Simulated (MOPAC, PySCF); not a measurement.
C$_{7}$H$_{5}$F$_{3}$O, SMILES `Oc1ccccc1C(F)(F)F` (H–O–C–C torsion 0°), neutral singlet in the gas phase. 

Cartesian coordinates (Å):
SMILES: Oc1ccccc1C(F)(F)F
```xyz
16

O      1.1971     1.6899     0.8944
C      0.2271     0.8825     0.4346
C     -1.1257     1.2293     0.4875
C     -2.0962     0.3599    -0.0016
C     -1.7317    -0.8672    -0.5502
C     -0.3843    -1.2148    -0.6040
C      0.5988    -0.3552    -0.1185
C      2.0522    -0.7378    -0.1802
F      2.6065    -0.7874     1.0340
F      2.7650     0.1272    -0.9064
F      2.2141    -1.9450    -0.7359
H      0.8067     2.4980     1.2434
H     -1.4132     2.1931     0.9183
H     -3.1484     0.6494     0.0489
H     -2.4906    -1.5508    -0.9344
H     -0.0774    -2.1712    -1.0297
```
Charge 0, multiplicity 1.

All levels are single points at this geometry (PBE0-D3(BJ)/def2-SVP); Pople sets use spherical d functions. Orbital energies aren't observables, and empty levels follow the basis.

AM1 in MOPAC gives HOMO (eV) = -9.59.

Question: Estimate the HOMO (eV) from each of these levels: PBE0-D3(BJ)/def2-TZVP in PySCF; ωB97X-D3(BJ)/def2-TZVP in PySCF; B3LYP/3-21G in PySCF; B3LYP/6-311+G** in PySCF; M06-2X/6-31G* in PySCF; SVWN5/6-31G* in PySCF; HF/3-21G in PySCF; HF/6-31G* in PySCF; HF/STO-3G in PySCF; PM3 in MOPAC; PM6 in MOPAC; PM7 in MOPAC.

Answer: 
```json
[
 {"level": "PBE0-D3(BJ)/def2-TZVP in PySCF", "HOMO (eV)": "-6.99"},
 {"level": "ωB97X-D3(BJ)/def2-TZVP in PySCF", "HOMO (eV)": "-9.18"},
 {"level": "B3LYP/3-21G in PySCF", "HOMO (eV)": "-6.44"},
 {"level": "B3LYP/6-311+G** in PySCF", "HOMO (eV)": "-6.88"},
 {"level": "M06-2X/6-31G* in PySCF", "HOMO (eV)": "-7.85"},
 {"level": "SVWN5/6-31G* in PySCF", "HOMO (eV)": "-5.69"},
 {"level": "HF/3-21G in PySCF", "HOMO (eV)": "-9.20"},
 {"level": "HF/6-31G* in PySCF", "HOMO (eV)": "-8.94"},
 {"level": "HF/STO-3G in PySCF", "HOMO (eV)": "-7.06"},
 {"level": "PM3 in MOPAC", "HOMO (eV)": "-9.67"},
 {"level": "PM6 in MOPAC", "HOMO (eV)": "-9.68"},
 {"level": "PM7 in MOPAC", "HOMO (eV)": "-9.81"}
]
```
